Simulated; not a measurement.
Question: Spin polarisation of the 6d2 shell in neutral rutherfordium. Start: [Rn] 5f14 6d(up 1, down 1) 7s2; electrons of 6d are moved from spin down to spin up, other shells keep equal spins. All-electron calculation, non-relativistic Kohn-Sham, r2SCAN, spin-polarised, spherical densities, point nucleus; meta-GGA in the generalised Kohn-Sham scheme. Program: a radial shooting solver on a logarithmic mesh with Libxc functionals. Estimate the energy gained and the exchange splitting at a moment of 2 Bohr magnetons.

Answer: At moment 2 the spin-polarisation energy is -0.761 eV and the 6d exchange splitting 1.524 eV, that is 0.762 eV per Bohr magneton; E = -I m^2/4 would give I = 0.761 eV.

Of two timed runs behind this, the shorter needed 0.36 s of wall time and the longer 0.4 s, on one thread (processor not recorded).
